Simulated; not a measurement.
Geometry (Å), basis def2-TZVPD:
```xyz
4

Mo     0.25312     0.05365     0.34277
O      1.52643    -0.74755    -0.34803
O     -0.54175    -1.09332     1.23333
Cl    -1.08872     0.73375    -1.26345
```

Output of a run of the program:

```
WARN dft: RAYON_NUM_THREADS=1 ignored (pool sized by the plan → 1); use --threads N
Functional definition: PBE-QIDH
integrals: 0.21 GiB planned
1129 factors; integrals over basis functions are off by at most 1.1e-3 eV
mean field: 0.71 GiB planned
mean field evaluation 1: about -18419.1723 eV, gradient 1.1e2 eV
mean field evaluation 2: about -18419.5768 eV, gradient 1.1e2 eV
mean field evaluation 4: about -18441.2553 eV, gradient 1.5e1 eV
mean field evaluation 8: about -18441.7088 eV, gradient 1.7e0 eV
mean field evaluation 16: about -18441.7649 eV, gradient 1.9e-2 eV
mean field evaluation 32: about -18400.1754 eV, gradient 3.2e1 eV
mean field evaluation 64: about -18441.7170 eV, gradient 3.1e-1 eV
mean field -18441.76489886 eV, -677.7223597557 hartree, gradient 5.4e-6 eV, S^2 0.000000; 1 other end points of the search recorded, 0 dependent functions left out
11 core orbitals not correlated
reference -18441.76491507 eV, -677.7223603517 hartree; 12, 12 occupied and 143, 143 virtual orbitals, 1129 factors
second order -31.99673191 eV of doubles, -0.00000000 eV of singles
Total energy: -18452.43049238 eV, -678.1143130883 hartree
```

Question: Write an input that produces this run.

Answer: One answer among several that fit: 
Input:
```yaml
crystal:
  periodic: [false, false, false]
  atoms:
    - {symbol: Mo, position_ang: [0.25311714, 0.05364568, 0.34276854]}
    - {symbol: O, position_ang: [1.52642633, -0.74755070, -0.34803102]}
    - {symbol: O, position_ang: [-0.54175153, -1.09331703, 1.23332807]}
    - {symbol: Cl, position_ang: [-1.08872461, 0.73375431, -1.26345029]}
basis:
  gaussian:
    orbitals: def2-TZVPD
hamiltonian:
  xc: {name: PBE-QIDH}
total_charge: 1
magnetization: {spin_polarized: false}
correlation: {electrons: outside_noble_gas}
```
